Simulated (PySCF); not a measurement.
**Worked example: oscillator strength and radiative lifetime**

Ga(H)(OH)2(OH2) (GaH₅O₃), SMILES O.[OH][GaH][OH] (of its parts, which are bonded in the computed structure), neutral, multiplicity 1.

Geometry: ωB97X-D3(BJ)/def2-SVP. Other conformers were not sampled.

PySCF 2.14.0 with TDDFT-PBE/def2-SVPD puts the first singlet state with f over 0.02 at 5.87 eV (vertical), with the transition dipole (-0.484, 0.271, 0.000) in atomic units.

Find the oscillator strength, the wavelength and the radiative lifetime that this transition would have in vacuum if emission retraced absorption.


|μ|² = 0.3077 au, so |μ| = 1.41 D. ΔE = 5.87/27.211 = 0.2157 hartree. f = (2/3) ΔE |μ|² = 0.044 (the program prints 0.044).
λ = 1239.84/5.87 = 211 nm; ν = 47345 cm⁻¹.
Einstein's coefficient A = 0.6670 ν² f s⁻¹ (ν in cm⁻¹) = 6.6e7 s⁻¹, so τ = 1/A = 15 ns. This state is S2; the lower singlet has f = 0.009. The figure is the radiative limit of this one transition; relaxation, internal conversion, crossing to triplets and a medium change what is measured.
